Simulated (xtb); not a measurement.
C₆H₅O, charge -1, singlet, geometry from GFN2-xTB (a state made from the parent by changing its charge), atoms displaced at random by about 0.06 Å a coordinate; xtb with GFN2-xTB.

A correct input:

xtb was given this input:
```
$ xtb mol.xyz --gfn 2 --chrg -1 --uhf 0 --opt --json

# file mol.xyz
12

O      2.19211046     0.84649027     0.26890101
C      1.03305243     0.25353708     0.11103926
C     -0.05437632     1.12098797    -0.61548475
C     -1.30298433     0.61416681    -0.68519078
C     -1.75548905    -0.48513593    -0.10170453
C     -0.68263915    -1.43575423     0.50466629
C      0.69786741    -0.87398704     0.64522799
H      0.16997565     2.06799513    -1.02008429
H     -2.13515581     1.17675624    -1.23684351
H     -2.64722662    -0.98355156    -0.23508199
H     -1.03157516    -2.30921513     0.88852960
H      1.28672561    -1.53167820     1.15512738
```

It converges to -19.64580 Eh.

Edit:
```diff
-$ xtb mol.xyz --gfn 2 --chrg -1 --uhf 0 --opt --json
+$ xtb mol.xyz --gfn 2 --chrg -1 --uhf 0 --opt --gnf2 --json
```

### Question
What happens when this is run?

### Answer
An option is misspelt. The program ignores the option; the run is otherwise unchanged.

Edit:
```diff
-$ xtb mol.xyz --gfn 2 --chrg -1 --uhf 0 --opt --json
+$ xtb mol.xyz --gfn 3 --chrg -1 --uhf 0 --opt --json
```

### Question
What happens when this is run?

### Answer
--gfn 3 names no method. The program accepts it and gives the same energy as the correct input, -19.64580 Eh, so here the slip does no harm.

Edit:
```diff
-$ xtb mol.xyz --gfn 2 --chrg -1 --uhf 0 --opt --json
+$ xtb mol.xyz --gfn 2 --chrg -1 --uhf 0 --opt --cycles 2 --json
```

### Question
What happens when this is run?

### Answer
--cycles 2 stops the optimiser early. The run doesn't converge: `*** FAILED TO CONVERGE GEOMETRY OPTIMIZATION IN 2 ITERATIONS ***`.
